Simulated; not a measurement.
Dispersion coefficients C6 (hartree bohr^6) between ground-configuration atoms and ions, from the Casimir-Polder integral (3/pi) of alpha_A(iw) alpha_B(iw). Method: scalar-relativistic Kohn-Sham, LDA (Slater exchange, Perdew-Wang correlation), spin-polarised, spherical densities, finite nucleus; open shells are filled with parallel spins first (spin-orbit coupling, left out, can overturn this in heavy ions); Fermi nuclear charge, rms radius of each element as measured or else 0.836 A^(1/3) + 0.57 fm; computed with a radial shooting solver on a logarithmic mesh with Libxc functionals. Response by self-consistent Sternheimer equations with the Hartree and adiabatic LDA kernel, the relativistic mass of each level held fixed and spin-orbit coupling left out. For heavy and open-shell atoms this level of theory can miss by tens of per cent.

C6       Ra    Sb+    Hg+   At2+     Cu     Tb     Al     Ge     Ir
Ra     4159
Sb+   781.2  201.9
Hg+   606.1  165.3  138.5
At2+  562.2  159.6  134.5  131.3
Cu    979.1  215.6  171.4  162.3  249.7
Tb     3062  586.2  455.4  423.1  729.0   2260
Al     1522  313.5  243.7  228.5  376.6   1130  578.9
Ge     1184  270.0  214.5  204.0  307.6  883.6  462.2  381.3
Ir     1295  312.7  252.9  242.3  345.5  968.6  510.4  429.7  491.2

Static polarisabilities (bohr^3): Ra ([Rn] 7s2) 218.4, Sb+ ([Kr] 4d10 5s2 5p2) 24.65, Hg+ ([Xe] 4f14 5d10 6s1) 18.25, At2+ ([Hg] 6p3) 15.86, Cu ([Ar] 3d10 4s1) 39.11, Tb ([Xe] 4f9 6s2) 150.0, Al ([Ne] 3s2 3p1) 65.84, Ge ([Ar] 3d10 4s2 4p2) 44.39, Ir ([Xe] 4f14 5d7 6s2) 45.32. The combination rule 2 Ca Cb / ((alpha_b/alpha_a) Ca + (alpha_a/alpha_b) Cb) gives 214.0 for Ge-Hg+, against 214.5 from the integral.

Run times: 9 timed runs behind this needed 0.43 to 4.8 s of wall time each (median 1.6 s), on one thread (processor not recorded).
